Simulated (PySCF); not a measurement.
# Two-component Hartree-Fock for Ra⁴³⁺ (radium, charge +43)

Start: [Kr] 4d9; 4d3/2 filled at m_j = -3/2, -1/2, +1/2, +3/2; 4d5/2 filled at m_j = -3/2, -1/2, +1/2, +3/2, +5/2. Calculated with PySCF 2.14 in an even-tempered Gaussian basis (16 s from 5.5 bohr⁻², ratio 2.8; 14 p from 7.2 bohr⁻², ratio 2.8; 9 d from 7.2 bohr⁻², ratio 2.8; 3 f from 32 bohr⁻², ratio 3): generalised Hartree-Fock with the X2C-1e Hamiltonian and a Gaussian nucleus; one run each with spin-orbit coupling (SO) switched off, then screened by Boettger's factors.

| spinor shell | electrons | ε, spin-free (eV) | ε, screened SO (eV) | weight of nominal j (screened SO) | rms radius, screened SO (bohr) |
| --- | --- | --- | --- | --- | --- |
| 1s1/2 | 2 | -106463.8 | -106404.5 | 1.000 | 0.0163 |
| 2s1/2 | 2 | -21307.4 | -21288.5 | 1.000 | 0.0662 |
| 2p1/2 | 2 | -18294.7 | -20545.6 | 1.000 | 0.0556 |
| 2p3/2 | 4 | -18294.7 | -17466.6 | 1.000 | 0.0647 |
| 3s1/2 | 2 | -6783.0 | -6776.8 | 1.000 | 0.167 |
| 3p1/2 | 2 | -5920.3 | -6443.9 | 1.000 | 0.159 |
| 3p3/2 | 4 | -5920.3 | -5721.9 | 1.000 | 0.177 |
| 3d3/2 | 4 | -5110.1 | -5198.4 | 1.000 | 0.153 |
| 3d5/2 | 6 | -5110.1 | -5047.2 | 1.000 | 0.158 |
| 4s1/2 | 2 | -2930.8 | -2928.6 | 1.000 | 0.346 |
| 4p1/2 | 2 | -2612.7 | -2778.8 | 1.000 | 0.346 |
| 4d3/2 | 4 | -2293.7 | -2320.5 | 0.998 | 0.363 |
| 4d5/2 | 5 | -2293.7 | -2274.3 | 0.998 | 0.371 |

Where does 4p3/2 lie, and what is the 4p spin-orbit splitting (screened SO)?

At -2548.4 eV, 230.41 eV above 4p1/2.

```json
{"quantity": "E (hartree)", "spin-free": "-23782.26146", "screened SO": "-23844.71368"}
{"quantity": "M_J", "spin-free": "5/2", "screened SO": "5/2"}
{"quantity": "⟨J²⟩", "spin-free": "8.750", "screened SO": "8.750"}
{"quantity": "⟨L²⟩", "spin-free": "6.000", "screened SO": "6.188"}
{"quantity": "⟨S²⟩", "spin-free": "0.750", "screened SO": "0.938"}
```

Each row is a mean over spinors that exchange with the open shell spreads, by up to 17.742 eV (4p3/2).

Breit and QED terms are absent; they matter most for the inner s and p1/2 levels.

Densities and radii are taken from the X2C orbitals without a picture-change correction, which distorts them close to the nucleus.

Without spin-orbit coupling the j labels of p, d and f shells carry no meaning; the spin-free column gives the mean over the occupied spinors of each nl shell.

Time and hardware: of two timed runs behind this, the shorter took 7 s of wall time and the longer 7.1 s, on one thread of Intel Xeon Platinum 8375C. The hosts were shared with other jobs, which can slow a run. Work shared with other runs, such as the integrals, isn't counted.
